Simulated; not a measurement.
Correlation energies from several functionals, in hartree. Species: Sn4+ [Kr] 4d10; Be3+ 1s1; Au [Xe] 4f14 5d10 6s1. Method: non-relativistic Kohn-Sham, exchange-only LDA, spin-polarised, spherical densities, point nucleus; computed with a radial shooting solver on a logarithmic mesh with Libxc functionals. Every spin shell is full or empty, so the densities are truly spherical. Functionals are evaluated on that one density, not self-consistently.

\begin{tabular}{lrrr}
functional & Sn4+ & Be3+ & Au \\ \hline
PW92 & -4.5785 & -0.037584 & -8.2009 \\
VWN5 & -4.5989 & -0.037517 & -8.2346 \\
PZ & -4.5768 & -0.037742 & -8.2070 \\
PBE & -2.5445 & -0.0061929 & -4.8286 \\
PBEsol & -2.8741 & -0.0086568 & -5.4058 \\
PW91 & -2.7526 & -0.0080311 & -5.1786 \\
OP (B88) & -2.3531 & 0 & -4.1959 \\
TPSS & -2.5462 & 0 & -4.8253 \\
SCAN & -2.5180 & 0 & -4.8733 \\
\end{tabular}

Cost: 3 timed runs behind this took 0.04 to 0.31 s of wall time each, on one thread (processor not recorded).
